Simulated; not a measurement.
Reactions of AlBH8Si2 (`[SiH3][BH][AlH][SiH3]`).

Program: an electronic-structure code. Geometries: PBE0-D4/def2-TZVP. ΔE: electronic, gas phase. CBS: MP2 limit from def2 TZ/QZ plus the TZ coupled-cluster correction, frozen cores. This one scheme is used for every species, atoms too. No spin–orbit coupling; open shells (•) take unrestricted orbitals. Spin–orbit coupling would lower the free atoms: a little for Al, B, Si. Elements past krypton have def2 core potentials. Bonds to Sb are less sure, by a few kJ/mol each and by 10 to 20 or more in all where they break to atoms, as the def2 sets lack core-valence functions. One conformer a species, not always the lowest.

(1) Order these by ΔE at CCSD(T)/CBS, lowest first. (An estimate is asked.)
A. `[SiH3][BH][AlH][SiH3]` + `O[SiH](F)F` → `O[Si](F)(F)[SiH3]` + `[BH2][AlH][SiH3]`
B. `[SiH3][BH][AlH][SiH3]` + `C=[CH][AlH2]` → `[AlH2]/[CH]=C/B[SiH3]` + `[AlH2][SiH3]`
C. `[SiH3][BH][AlH][SiH3]` → Al• + B• + 8 H• + 2 Si•
D. `[SiH3][BH][AlH][SiH3]` + H₂O → `OB[SiH3]` + `[AlH2][SiH3]`
E. `[SiH3][BH][AlH][SiH3]` + `[SbH3]` → `[SiH3][SbH2]` + `[BH2][AlH][SiH3]`

Largest T1 diagnostic: 0.018, for Al•.

Answers

(1) D (-144.8 kJ/mol), E (-40.9 kJ/mol), B (-29.6 kJ/mol), A (+7.6 kJ/mol), C (+3341.7 kJ/mol).

Wall times of runs on species here: PBE0-D4/def2-TZVP vibrational analysis (9 runs), 0.8 s to 1.8 min each. They ran on 2 threads of various AMD EPYC and Arm Neoverse processors (where recorded), plus one NVIDIA H100 GPU for one of the runs. Some shared hosts and GPUs; development build.
